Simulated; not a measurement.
Results of a calculation; reference values are marked as such.
Coherent X-ray form factor from a spherical all-electron density. Code: a radial shooting solver on a logarithmic mesh with Libxc functionals. Model: scalar-relativistic Kohn-Sham, LB94 model potential, spin-polarised, spherical densities, finite nucleus; Fermi nuclear charge, rms radius of each element as measured or else 0.836 A^(1/3) + 0.57 fm.

sin(theta)/lambda (1/angstrom),f0 (electrons)
0.05,59.916
0.1,59.664
0.15,59.248
0.2,58.672
0.25,57.945
0.3,57.073
0.4,54.941
0.5,52.371
0.6,49.474
0.8,43.147
1,36.801
1.25,29.770
1.5,24.275
2,17.653

The species is in the configuration that NIST lists as its ground one. Which atom or ion scatters so?

Answer. The neptunium ion Np33+, [Kr] 4d10 4f14. Extrapolating in s^2 from the first two rows gives f0(0) = 60.0, near the electron count 60; among species with that count, the fall with angle is slower the higher Z, and the table is that of Z = 93.

Timing: the run behind this took 0.45 s on one thread (processor not recorded).
